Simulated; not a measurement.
Results at the PBE0-D4/def2-TZVP geometry: size of the dipole moment (B3LYP/def2-TZVPP) 4.45 D; LUMO energy (ωB97M-V/def2-TZVPP) 0.22 eV; HOMO energy (ωB97M-V/def2-TZVPP) -9.17 eV.

Each molecule was computed in one conformer, which needn't be the lowest.

Question: Which molecule gave them?
A. `[NH2][Ti]([NH2])([Br])[Br]`
B. `[OH][Ti]([F])([Cl])[SeH]`
C. `C[O][Ti]([F])([F])[SeH]`
D. `CC[N](C)[Ti]([Cl])([Cl])[N](C)CC`

Answer: D. The others give `C[O][Ti]([F])([F])[SeH]`: 3.02, -0.07, -9.41; `[NH2][Ti]([NH2])([Br])[Br]`: 3.53, -0.32, -9.89; `[OH][Ti]([F])([Cl])[SeH]`: 2.18, -0.66, -9.58.

B3LYP here is the variant with VWN-RPA as its local correlation; programs differ in this.

Wall times of runs on species here: PBE0-D4/def2-TZVP relaxation (4 runs), 13 to 57 s each. They ran on one NVIDIA H100 GPU, with 2 to 11 threads of AMD EPYC 7R13. Shared hosts and GPUs; development build.
